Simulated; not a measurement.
Ta(NEt)F3 (C₂H₅F₃NTa). The state is a singlet with charge 0. Geometry PBE-D4/def2-SVP; atoms count from 1.

```xyz
12

Ta   -1.422   -1.343    1.040
N    -0.299   -0.053    0.571
C     0.613    0.956    0.130
C     1.103    0.720   -1.302
H     0.121    1.954    0.202
H     1.483    0.994    0.826
H     1.808    1.519   -1.611
H     1.626   -0.254   -1.383
H     0.252    0.713   -2.012
F    -1.980   -0.950    2.813
F    -0.448   -2.970    0.928
F    -2.856   -1.286   -0.204
```

In the def2 sets Ta takes a core potential; there is no spin–orbit coupling.

Question: Estimate the Mulliken populations from the PBE0/def2-TZVP orbitals of the program.

Answer: 
| atom | charge (e) | d electrons |
| --- | --- | --- |
| Ta1 | 1.55 | 2.63 |
| N2 | -0.50 | – |
| C3 | -0.08 | – |
| C4 | -0.36 | – |
| H5 | 0.12 | – |
| H6 | 0.12 | – |
| H7 | 0.12 | – |
| H8 | 0.13 | – |
| H9 | 0.13 | – |
| F10 | -0.41 | – |
| F11 | -0.41 | – |
| F12 | -0.41 | – |
Mulliken values depend strongly on the basis.

Question: And the Mayer bond orders between heavy atoms (over 0.3)?

Answer: Ta1–N2 2.16 (1.77 Å); Ta1–F10 0.96 (1.90 Å); Ta1–F11 0.96 (1.90 Å); Ta1–F12 0.96 (1.90 Å); N2–C3 0.92 (1.43 Å); C3–C4 1.00 (1.53 Å).
